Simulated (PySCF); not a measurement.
**Broadened absorption spectrum of [Cu(C2H4)3]+**

[Cu(C2H4)3]+, C6H12Cu (charge +1 and singlet state).
SMILES: `[CH2]1=[CH2]->[Cu+]<-123(<-[CH2]=[CH2]->2)<-[CH2]=[CH2]->3`

Method: TDDFT B3LYP/def2-SVPD, vertical, gas phase, core orbitals frozen in the response in PySCF 2.14.0, density-fitted response routines. Isolated species at its PBE0-D3(BJ)/def2-SVP geometry, gas phase.

Computed states:

```csv
state,E (eV),f
S1,5.88,0.0000
S2,6.02,0.0000
S3,6.06,0.0044
S4,6.06,0.0046
S5,6.16,0.0079
S6,6.19,0.116
S7,6.19,0.223
S8,6.20,0.118
S9,6.35,0.0003
S10,6.35,0.0011
S11,7.17,0.0003
S12,7.18,0.014
S13,7.18,0.013
```

Broadening: Gaussians 0.4 eV wide at half height, area fixed by f = 4.319×10⁻⁹ ∫ε dν̃. The cross-section is σ = 3.8235×10⁻²¹ ε cm², given in Mb (10⁻¹⁸ cm²). The width is an assumption, not a result. The curve ends short of the highest state used, and states not computed would add to its high-energy end.

Task: What does the envelope look like, and where are its maxima?

Result: 
(λ (nm), σ (Mb)): (188.3, 8.66), (189.7, 15.97), (191.0, 26.09), (192.3, 39.62), (193.6, 56.08), (195.0, 75.60), (196.3, 93.25), (197.6, 108.06), (198.9, 117.92), (200.3, 121.46), (201.6, 117.87), (202.9, 108.47), (204.2, 94.86), (205.6, 77.74), (206.9, 61.56), (208.2, 46.60), (209.5, 33.80), (210.9, 22.84), (212.2, 15.24), (213.5, 9.79), (214.8, 6.07), (216.2, 3.49), (217.5, 2.02), (218.8, 1.13), (220.1, 0.62), (221.5, 0.31), (222.8, 0.16), (224.1, 0.08), (225.4, 0.04), (226.7, 0.02), (228.1, 0.01), (229.4, 0.00), (230.7, 0.00), (232.0, 0.00), (233.4, 0.00), (234.7, 0.00)

Maxima: 200 nm (6.19 eV), ε about 32000, made up of S6 (25%), S7 (47%) and S8 (25%) (ε in L mol⁻¹ cm⁻¹; maxima over ε = 5, shares over 10%).

Task: Coming from long wavelengths, where does ε first pass 100 L mol⁻¹ cm⁻¹?

Result: At about 221 nm (5.61 eV), 0.27 eV below S1.

Task: On this curve, what absorbance would a 10⁻⁵ mol/L sample give at 193 nm over a 1 cm path?

Result: 193 nm is 6.424 eV, where ε is about 13000 L mol⁻¹ cm⁻¹, so A = ε c l ≈ 0.13 (Beer–Lambert, with the gas-phase spectrum and the assumed width).

Task: What would ε be at 6.19 eV, the highest of these maxima, with half the width (0.2 eV)?

Result: About 62800 L mol⁻¹ cm⁻¹ against 31800, a factor of about 1.98; a lone state at its own centre would give exactly 2.

The run took 3.3 min (grids of density and orbitals included) on Intel Xeon at 2.50 GHz, one thread, shared host with 64 logical CPUs at a one-minute load of 61, and the process peaked at 1.1 GiB of memory.
